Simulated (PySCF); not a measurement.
## Basis-set dependence of population analyses: `COB(O)C#N`

Species: C2H4BNO2.
Bonds: C1–O2, O2–B3, B3–O4, B3–C5, C5–N6 (triple). Hydrogens: H7, H8, H9 on C1; H10 on O4.

PBE0 throughout (PySCF), one geometry, spherical d and f functions. One conformer (not necessarily the lowest) at the PBE0-D3(BJ)/def2-SVP geometry, without solvent, vibrations or thermal averaging. Atoms taken as equivalent share a column and are averaged. The first 7 of 8 kinds of atom are listed.

Mulliken charges (e):

| basis | functions | C1 | O2 | B3 | O4 | C5 | N6 | H7/H8/H9 |
| --- | --- | --- | --- | --- | --- | --- | --- | --- |
| STO-3G | 34 | -0.128 | -0.236 | +0.383 | -0.316 | -0.051 | -0.201 | +0.100 |
| 6-31G | 62 | -0.254 | -0.521 | +0.718 | -0.616 | -0.070 | -0.256 | +0.195 |
| pcSseg-0 | 62 | -0.334 | -0.648 | +1.007 | -0.641 | -0.180 | -0.336 | +0.242 |
| 6-31G* | 92 | -0.297 | -0.398 | +0.522 | -0.589 | +0.037 | -0.299 | +0.193 |
| cc-pVDZ | 104 | +0.060 | -0.169 | +0.108 | -0.098 | -0.123 | -0.126 | +0.060 |
| def2-SVP | 104 | +0.111 | -0.232 | +0.053 | -0.140 | -0.134 | -0.040 | +0.060 |
| aug-cc-pVDZ | 174 | +0.904 | -0.492 | +0.778 | -0.419 | -0.027 | -0.470 | -0.167 |
| 6-311+G(2d,p) | 186 | -0.367 | -0.578 | +1.270 | -0.708 | -0.199 | -0.250 | +0.170 |
| def2-TZVP | 210 | -0.210 | -0.222 | +0.317 | -0.387 | -0.240 | -0.018 | +0.138 |
| cc-pVTZ | 236 | -0.103 | -0.159 | +0.208 | -0.226 | -0.144 | -0.095 | +0.098 |
| IGLO-III | 250 | -0.203 | -0.363 | +0.718 | -0.520 | -0.062 | -0.284 | +0.136 |

IAO charges (e):

| basis | functions | C1 | O2 | B3 | O4 | C5 | N6 | H7/H8/H9 |
| --- | --- | --- | --- | --- | --- | --- | --- | --- |
| STO-3G | 34 | -0.250 | -0.230 | +0.329 | -0.364 | -0.054 | -0.150 | +0.143 |
| 6-31G | 62 | -0.244 | -0.351 | +0.442 | -0.526 | -0.007 | -0.186 | +0.163 |
| pcSseg-0 | 62 | -0.223 | -0.344 | +0.414 | -0.502 | 0.000 | -0.189 | +0.157 |
| 6-31G* | 92 | -0.203 | -0.373 | +0.482 | -0.534 | -0.008 | -0.194 | +0.150 |
| cc-pVDZ | 104 | -0.201 | -0.367 | +0.463 | -0.529 | -0.010 | -0.188 | +0.149 |
| def2-SVP | 104 | -0.193 | -0.364 | +0.456 | -0.525 | -0.009 | -0.186 | +0.146 |
| aug-cc-pVDZ | 174 | -0.211 | -0.377 | +0.475 | -0.549 | 0.000 | -0.199 | +0.155 |
| 6-311+G(2d,p) | 186 | -0.213 | -0.380 | +0.481 | -0.552 | 0.000 | -0.199 | +0.156 |
| def2-TZVP | 210 | -0.210 | -0.382 | +0.487 | -0.552 | -0.002 | -0.198 | +0.155 |
| cc-pVTZ | 236 | -0.211 | -0.381 | +0.485 | -0.551 | -0.004 | -0.196 | +0.155 |
| IGLO-III | 250 | -0.213 | -0.382 | +0.485 | -0.554 | -0.001 | -0.199 | +0.156 |

Some averages cover members that differ in this geometry, most widely: H7/H8/H9, Mulliken in 6-311+G(2d,p) +0.161 to +0.187 e.

Which scheme is steadiest as the basis changes?

Largest range over the bases for any column: IAO 0.19 e, Mulliken 1.27 e. IAO charges move least and Mulliken charges most, counted in e. Without the minimal STO-3G basis the ranges are IAO 0.07, Mulliken 1.27 e.

How much do the charges still move between the two largest bases, cc-pVTZ and IGLO-III?

At most, over all atoms: Mulliken 0.510 e, IAO 0.003 e.

What do the same runs give for the total energy, the frontier levels and the dipole moment?

| basis | energy (Eh) | HOMO (eV) | LUMO (eV) | μ (D) |
| --- | --- | --- | --- | --- |
| STO-3G | -304.3746 | -5.98 | 2.50 | 3.75 |
| 6-31G | -308.2956 | -9.03 | -0.81 | 3.90 |
| pcSseg-0 | -307.6901 | -9.18 | -0.89 | 4.10 |
| 6-31G* | -308.3945 | -8.99 | -0.66 | 3.85 |
| cc-pVDZ | -308.4243 | -9.02 | -0.72 | 3.83 |
| def2-SVP | -308.1763 | -9.11 | -0.82 | 3.86 |
| aug-cc-pVDZ | -308.4470 | -9.29 | -1.09 | 3.93 |
| 6-311+G(2d,p) | -308.5029 | -9.32 | -1.12 | 3.93 |
| def2-TZVP | -308.5292 | -9.28 | -1.04 | 3.89 |
| cc-pVTZ | -308.5191 | -9.24 | -0.98 | 3.89 |
| IGLO-III | -308.5361 | -9.30 | -1.09 | 3.94 |

The dipole is fixed by the density alone, so its range of 0.35 D shows that the density itself changes with the basis, not only its division among atoms.

Timing: 11 timed runs behind this (inputs of 10 atoms) took 2.4 to 23 s of wall time each (median 7.4 s), on one thread of Arm Neoverse V1. Of these: PBE0/STO-3G NMR shielding, 2.4 s; PBE0/6-31G NMR shielding, 4.7 s; PBE0/def2-SVP NMR shielding, 6.8 s; PBE0/6-311+G(2d,p) NMR shielding, 14 s; PBE0/def2-TZVP NMR shielding, 18 s; PBE0/IGLO-III NMR shielding, 23 s. This isn't a like-for-like benchmark. The hosts were shared with other jobs.
